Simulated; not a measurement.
The numbers below are computed, except where a source is named.
Problem. The einsteinium ion Es4+ is in [Rn] 5f(5/2: 6, 7/2: 3). Code: a radial shooting solver on a logarithmic mesh with Libxc functionals. Model: Dirac Kohn-Sham, PBE, spin-unpolarised, spherical densities, finite nucleus; Fermi nuclear charge, rms radius of each element as measured or else 0.836 A^(1/3) + 0.57 fm. Sub-shells are occupied by j as written (lower j first in brackets). One electron is removed from 6p1/2, 5f7/2, 6p3/2, 5f5/2 in turn, with full relaxation. Which removal costs least, and what does each cost?

Solution. 5f7/2 57.395 eV; 5f5/2 59.527 eV; 6p3/2 69.342 eV; 6p1/2 85.837 eV. The 5f7/2 electron leaves first.

Cost: 5 timed runs behind this took 0.19 to 0.28 s of wall time each (median 0.22 s), on one thread (processor not recorded).
